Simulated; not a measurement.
The numbers below are computed, except where a source is named.
All-electron atom: neutral livermorium in [Rn] 5f14 6d10 7s2 7p4 (a chosen configuration; the ground configuration is not known). Code: a radial shooting solver on a logarithmic mesh with Libxc functionals. Model: scalar-relativistic Kohn-Sham, LDA (Slater exchange, Perdew-Wang correlation), spin-unpolarised, spherical densities, point nucleus; hard spherical wall at 6 bohr.

Radial electron density D(r) = 4 pi r^2 rho(r):

r (bohr),D(r) (e/bohr)
0.0005871,57.28
0.0007957,75.11
0.001078,96.67
0.00145,120.7
0.001965,146.5
0.002663,170.1
0.003609,186.2
0.004892,189.4
0.006629,177.9
0.008913,160.1
0.01208,153.9
0.01637,178.6
0.02219,225.4
0.03007,246.4
0.04075,214.8
0.05479,195.3
0.07426,235.4
0.1006,231.5
0.1364,172.9
0.1848,190.1
0.2505,160.0
0.3395,86.21
0.4565,84.48
0.6186,63.11
0.8384,35.23
1.136,21.74
1.54,11.46
2.087,5.392
2.806,2.560
3.803,0.9446
5.154,0.1097

D(r) has 5 maxima, at r = 0.00448, 0.0289, 0.0858, 0.200, 0.460 bohr, and minima at 0.0112, 0.0518, 0.145, 0.380 bohr, inside which lie 1.76, 10.38, 30.13, 62.94 electrons.

The calculation behind this took 0.21 s of wall time on one thread (processor not recorded).
